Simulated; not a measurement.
One change: `C[CH2][GaH][CH3]` becomes `[CH3][GaH][CH2]Br`.

PBE0-D4/def2-TZVP geometries, multiplicity 1. Each molecule was computed in one conformer, which needn't be the lowest.

Scalar relativity is left out up to krypton.

| property | `C[CH2][GaH][CH3]` |
| --- | --- |
| HOMO energy (ωB97M-V/def2-TZVPP) / eV | -9.44 |
| size of the dipole moment (B3LYP/def2-TZVPP) / D | 0.57 |
| LUMO energy (B3LYP/def2-TZVPP) / eV | -1.24 |
| HOMO energy (B3LYP/def2-TZVPP) / eV | -7.04 |
| LUMO energy (ωB97M-V/def2-TZVPP) / eV | 0.69 |
| HOMO energy (PBE0/def2-TZVPP) / eV | -7.24 |

Problem. Give the same properties after the change, and the shifts. (An estimate is asked.)

Solution. The calculation gave: 
```tsv
property	`[CH3][GaH][CH2]Br`	shift
HOMO energy (ωB97M-V/def2-TZVPP) / eV	-9.67	-0.23
size of the dipole moment (B3LYP/def2-TZVPP) / D	1.66	1.09
LUMO energy (B3LYP/def2-TZVPP) / eV	-1.23	0.01
HOMO energy (B3LYP/def2-TZVPP) / eV	-7.27	-0.23
LUMO energy (ωB97M-V/def2-TZVPP) / eV	0.75	0.06
HOMO energy (PBE0/def2-TZVPP) / eV	-7.49	-0.25
```

Dipoles are sizes alone; their direction can turn.

B3LYP here is the variant with VWN-RPA as its local correlation; programs differ in this.

Spin–orbit coupling is left out; it splits and shifts lone-pair levels of the heavy atoms by tenths of an eV.

Positive LUMOs are unbound, so they and the gaps depend on the basis.

Wall times of runs on species here (10 to 13 atoms): PBE0-D4/def2-TZVPP single point (2 runs), 2.8 to 4.7 s each; B97M-V/def2-TZVPP single point, 8.5 s; wB97M-V/def2-TZVPP single point (2 runs), 11 to 18 s each; PBE0-D4/def2-TZVP relaxation (2 runs), 42 s to 3 min each; PBE0-D4/def2-TZVP vibrational analysis, 2.6 min. They ran on 4 threads of Arm Neoverse V1 (where recorded). Some hosts were shared, and the program was a development build.
